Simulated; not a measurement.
Values are calculated unless marked as measured or tabulated.
U XXII, 71 electrons, occupied as [Xe] 4f14 5d3.

Level of theory: Dirac Kohn-Sham, LB94 model potential, spin-unpolarised, spherical densities, finite nucleus; open shells fill j = l - 1/2 first; Fermi nuclear charge, rms radius 5.8571 fm (a radial shooting solver on a logarithmic mesh with Libxc functionals).

Energy parts (hartree):
| part | energy |
|---|---|
| kinetic | 34242.9605 |
| electron-nucleus | -70857.3519 |
| Hartree | 9166.2275 |
(The LB94 potential has no energy functional, so no total or exchange-correlation energy is given.)

Orbitals (lengths in bohr, moments of r in powers of bohr; r(max) is where P^2 peaks):
1s1/2: occ. 2; eigenvalue (hartree) -4280.731; r(max) 0.008124; <1/r> 122.5
2s1/2: occ. 2; eigenvalue (hartree) -814.8673; r(max) 0.04852; <1/r> 31.01
2p1/2: occ. 2; eigenvalue (hartree) -787.8570; r(max) 0.03456; <1/r> 31.04
2p3/2: occ. 4; eigenvalue (hartree) -646.1871; r(max) 0.04353; <1/r> 22.83
3s1/2: occ. 2; eigenvalue (hartree) -219.0674; r(max) 0.1369; <1/r> 11.29
3p1/2: occ. 2; eigenvalue (hartree) -206.4659; r(max) 0.1266; <1/r> 11.22
3p3/2: occ. 4; eigenvalue (hartree) -173.8172; r(max) 0.1444; <1/r> 9.051
3d3/2: occ. 4; eigenvalue (hartree) -153.3793; r(max) 0.1110; <1/r> 8.959
3d5/2: occ. 6; eigenvalue (hartree) -146.7383; r(max) 0.1157; <1/r> 8.521
4s1/2: occ. 2; eigenvalue (hartree) -68.56304; r(max) 0.3046; <1/r> 4.840
4p1/2: occ. 2; eigenvalue (hartree) -62.83674; r(max) 0.3002; <1/r> 4.744
4p3/2: occ. 4; eigenvalue (hartree) -54.31050; r(max) 0.3347; <1/r> 3.994
4d3/2: occ. 4; eigenvalue (hartree) -45.03361; r(max) 0.3223; <1/r> 3.827
4d5/2: occ. 6; eigenvalue (hartree) -43.45171; r(max) 0.3322; <1/r> 3.673
4f5/2: occ. 6; eigenvalue (hartree) -31.27982; r(max) 0.2811; <1/r> 3.427
4f7/2: occ. 8; eigenvalue (hartree) -30.85893; r(max) 0.2855; <1/r> 3.370
5s1/2: occ. 2; eigenvalue (hartree) -27.74577; r(max) 0.6213; <1/r> 2.253
5p1/2: occ. 2; eigenvalue (hartree) -25.41597; r(max) 0.6356; <1/r> 2.163
5p3/2: occ. 4; eigenvalue (hartree) -23.07992; r(max) 0.7004; <1/r> 1.897
5d3/2: occ. 3; eigenvalue (hartree) -19.47156; r(max) 0.7391; <1/r> 1.743
5d5/2: occ. 0; eigenvalue (hartree) -19.06800; r(max) 0.7577; <1/r> 1.692

The highest occupied level is 5d3/2 at -529.85 eV. For comparison, the ionisation energy in NIST's Atomic Spectra Database is 525 eV (theoretical). In exact Kohn-Sham theory the highest level is minus the ionisation energy; the functional's error, spin-orbit coupling or QED terms that a run lacks, the filling of open shells and the uncertainty of a tabulated value can all part the two.

Beside tabulated values, note that spin-unpolarised runs miss the spin-polarisation part of the exchange energy of open shells.

Cost: the calculation behind this took 0.35 s of wall time on one thread (processor not recorded).
